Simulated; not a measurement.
Reaction (formal exchange of groups at a C–Si bond): `C[Si](F)(F)F` + `[CH3][Zn][NH2]` → `C[CH2][Zn][NH2]` + `F[SiH](F)F`

Computed with an electronic-structure code on PBE0-D4/def2-TZVP structures; ΔE is electronic, products minus reactants. CCSD(T)/CBS adds triple-zeta CCSD(T) − MP2 to the extrapolated MP2 energy (def2 sets, frozen cores). DFT in def2-TZVPP. B3LYP here is the variant with VWN-RPA as its local correlation; programs differ in this. HSE06 is defined as in plane-wave codes. Scalar relativity is left out up to krypton. Each species was taken in one conformer, which may not be the lowest.

`C[Si](F)(F)F`:

Z-matrix (Å, degrees):
```
C
Si 1 1.828
H 1 1.092 2 110.5
H 1 1.092 2 110.5 3 120.0
H 1 1.092 2 110.5 3 -120.0
F 2 1.579 1 111.8 3 179.9
F 2 1.579 1 111.8 3 -60.1
F 2 1.579 1 111.8 3 59.9
```

`[CH3][Zn][NH2]`:

Cartesian coordinates in Å:
```
C -1.310 0.917 -0.304
Zn 0.242 -0.176 0.027
N 1.716 -1.230 0.217
H -1.029 1.841 -0.815
H -1.811 1.184 0.628
H -2.028 0.390 -0.938
H 1.629 -2.118 0.688
H 2.590 -0.808 0.497
```

`C[CH2][Zn][NH2]`:

```xyz
11

C     1.630    0.048   -0.813
C     0.921    0.181    0.533
Zn   -1.007   -0.032    0.487
N    -2.819   -0.213    0.564
H     1.282    0.792   -1.534
H     2.713    0.179   -0.716
H     1.466   -0.934   -1.267
H     1.135    1.159    0.977
H     1.317   -0.554    1.242
H    -3.233   -1.117    0.386
H    -3.405    0.492    0.141
```

`F[SiH](F)F`:

Z-matrix (Å, degrees):
```
Si
F 1 1.573
F 1 1.573 2 108.3
F 1 1.573 2 108.3 3 117.1
H 1 1.461 2 110.7 3 -121.4
```

| level | ΔE (kcal/mol) | difference from CCSD(T)/CBS |
| --- | --- | --- |
| LDA (SPW92) | 19.5 | 0.8 |
| revPBE-D4 | 18.5 | -0.2 |
| B3LYP-D4 | 19.0 | 0.3 |
| r2SCAN0-D4 | 20.4 | 1.7 |
| CAM-B3LYP-D4 | 19.3 | 0.6 |
| ωB97X-V | 19.1 | 0.4 |
| PBE-QIDH | 19.2 | 0.5 |
| revPBE | 18.5 | -0.2 |
| r2SCANh | 20.4 | 1.7 |
| HSE06 | 19.3 | 0.6 |
| BHLYP | 19.2 | 0.5 |
| CCSD/def2-SVP | 15.5 | -3.2 |
| HF/def2-TZVPP | 18.4 | -0.3 |
| MP2/def2-TZVPP | 18.3 | -0.4 |
| CCSD/def2-TZVPP | 18.5 | -0.2 |
| CCSD(T)/def2-TZVPP | 18.4 | -0.3 |
| CCSD(T)/CBS | 18.7 | 0 |

Largest T1 diagnostic among the species: 0.014.

Leaving LDA and LC-ωPBE aside and taking each functional with its dispersion term where it has one, the values, not all of them listed here, spread over 2.5 kcal/mol, from BLYP-D4 to B97M-V. From BLYP to BHLYP (50 % exact exchange), in def2-TZVPP and without D4, ΔE moves by +1.0 kcal/mol. At CCSD(T), def2-SVP lies −3.6 kcal/mol from the extrapolated value and def2-TZVPP −0.3 kcal/mol.

CCSD(T)/CBS has its own doubt, a few kJ/mol, so smaller differences from it don't rank the levels.

Wall times of runs on species here (5 to 11 atoms): revPBE-D4/def2-TZVPP single point (4 runs), 1 to 2.4 s each; PBE0-D4/def2-TZVPP single point (4 runs), 1.3 to 3.6 s each; CAM-B3LYP-D4/def2-TZVPP single point (4 runs), 1.6 to 4.1 s each; r2SCAN0-D4/def2-TZVPP single point (4 runs), 2.3 to 6 s each; B97M-V/def2-TZVPP single point (4 runs), 4.4 to 11 s each; PBE0-D4/def2-TZVP vibrational analysis (4 runs), 37 s to 2.7 min each. They ran on 2 to 4 threads of Arm Neoverse V1 or Arm Neoverse V2 (where recorded). Some hosts were shared, and the program was a development build.
